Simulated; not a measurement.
The numbers below are computed, except where a source is named.
Coulomb parameter of the 5f shell of the uranium ion U2+ in the model configuration [Rn] 5f3 6d1, as a second difference U = [E(n + 0.25) + E(n - 0.25) - 2 E(n)] / (0.25)^2 with all orbitals relaxed. "Bare": the charge of the atom changes with n. "Screened": the 6d shell takes up the change at fixed total charge, which measures U(5f,5f) + U(6d,6d) - 2 U(5f,6d). Level of theory: Dirac Kohn-Sham, PBEsol, spin-unpolarised, spherical densities, finite nucleus; open shells are shared between the two j in proportion to 2j + 1; Fermi nuclear charge, rms radius 5.8571 fm (a radial shooting solver on a logarithmic mesh with Libxc functionals).

| case | configuration | E - E(n) (eV) |
|---|---|---|
| start | [Rn] 5f3 6d1 | 0.000 |
| bare +0.25 | [Rn] 5f3.25 6d1 | -3.685 |
| bare -0.25 | [Rn] 5f2.75 6d1 | 4.430 |
| screened +0.25 | [Rn] 5f3.25 6d0.75 | -0.456 |
| screened -0.25 | [Rn] 5f2.75 6d1.25 | 0.577 |

U(bare) = 11.923 eV, U(screened by 6d) = 1.921 eV.

Timing: 5 timed runs behind this took 0.29 to 0.4 s of wall time each (median 0.34 s), on one thread (processor not recorded).
